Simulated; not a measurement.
Isoelectronic series with 53 electrons, all held in the configuration [Kr] 4d10 5s2 5p5, which need not be the ground one along the series. Calculated with a radial shooting solver on a logarithmic mesh with Libxc functionals: scalar-relativistic Kohn-Sham, r2SCAN, spin-unpolarised, spherical densities, finite nucleus; meta-GGA in the generalised Kohn-Sham scheme; Fermi nuclear charge, rms radius of each element as measured or else 0.836 A^(1/3) + 0.57 fm. Total energies (hartree) and mean radii <r> (bohr):

ion    E (hartree)      5p      5s      4d
I      -7117.11262   2.462   1.984  0.9212
Pm8+   -10004.3594   1.367   1.257  0.6587
Tm16+  -13465.1719   1.005  0.9445  0.5177
Ir24+  -17535.2957  0.8021  0.7589  0.4278
At32+  -22263.3761  0.6688  0.6327  0.3647
Np40+  -27714.5639  0.5732  0.5397  0.3178
Md48+  -33978.8846  0.5009  0.4675  0.2815
Mt56+  -41183.0845  0.4439  0.4089  0.2524
Ts64+  -49512.4760  0.3976  0.3597  0.2285

Run times: 9 timed runs behind this needed 0.13 to 0.14 s of wall time each (median 0.13 s), on one thread (processor not recorded).
